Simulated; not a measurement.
Reactions of ClH5SSi2, SMILES `[SiH3]S[SiH2]Cl`.

Gas-phase electronic energies from the program, PBE0-D4/def2-TZVP geometries. CBS: MP2 limit from def2 TZ/QZ plus the TZ coupled-cluster correction, frozen cores. This one scheme is used for every species, atoms too. No spin–orbit coupling; open shells (•) take unrestricted orbitals. For Br outer-core shells are correlated without core-valence functions, so the limit isn't a true one: a few kJ/mol of doubt a bond, and 10 to 20 or more in all where bonds break to atoms. Scalar relativity is left out up to krypton. Each species was taken in one conformer, which may not be the lowest.

Order these by ΔE at CCSD(T)/CBS, lowest first. (An estimate is asked.)
A. `[SiH3]S[SiH2]Cl` + `[OH]`• → `[SiH2]S[SiH2]Cl`• + H₂O
B. `[SiH3]S[SiH2]Cl` + `[SiH3]`• → `[SiH2]S[SiH2]Cl`• + SiH₄
C. `[SiH3]S[SiH2]Cl` + HBr → `Cl[SiH2]Br` + `[SiH3]S`
D. `[SiH3]S[SiH2]Cl` → H• + `[SiH2]S[SiH2]Cl`•
E. `[SiH3]S[SiH2]Cl` + `NC[SiH](N)F` → `F[SiH2]S[SiH2]Cl` + `NC[SiH2]N`
F. `[SiH3]S[SiH2]Cl` + `BO[SiH2]Br` → `BO[SiH2]S[SiH3]` + `Cl[SiH2]Br`

A (-128.8 kJ/mol), C (-24.2 kJ/mol), B (-6.2 kJ/mol), F (+2.6 kJ/mol), E (+26.9 kJ/mol), D (+400.8 kJ/mol).

Largest T1 diagnostic: 0.015, for `[SiH3]`•.

Wall-clock times of runs on species here: PBE0-D4/def2-TZVP vibrational analysis (10 runs), 0.8 s to 3.4 min each. They ran on 2 to 4 threads of various AMD EPYC, Arm Neoverse and Intel Xeon processors (where recorded). Some shared hosts; development build.
